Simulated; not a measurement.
The gradient vanishes at this geometry of SiH2(SiH3)2.

```xyz
11

Si    -0.7190     0.0000    -0.6526
Si    -1.0520     0.0000     1.6722
H     -2.5091     0.0000     2.0160
H     -0.4181    -1.2141     2.2766
H     -0.4181     1.2141     2.2766
Si     1.5813     0.0000    -1.1859
H      2.4104     0.0000     0.0608
H      1.9373    -1.2153    -1.9832
H      1.9373     1.2153    -1.9832
H     -1.3750     1.2094    -1.2487
H     -1.3750    -1.2094    -1.2487
```
Charge 0, spin multiplicity 1.

### Question
A frequency calculation with PBE/def2-TZVP, restricted as run follows. What does it show?

### Answer
First-order saddle, 93i cm⁻¹. Harmonic wavenumbers (cm⁻¹): 93i, 92, 103, 303, 373, 417, 435, 451, 537, 552, 672, 676 (the lowest ones). The lowest imaginary mode moves mainly H8, H9, H7. Stepping along it and relaxing lowers the energy by 0.88 kcal/mol: the bonds are kept, in a shape that is tetrahedral (that point against this one: another conformation, H–Si–Si–Si torsions 59/60/61/179/180° against 0/60/120/180°), and the point group is then C2v (minimum).
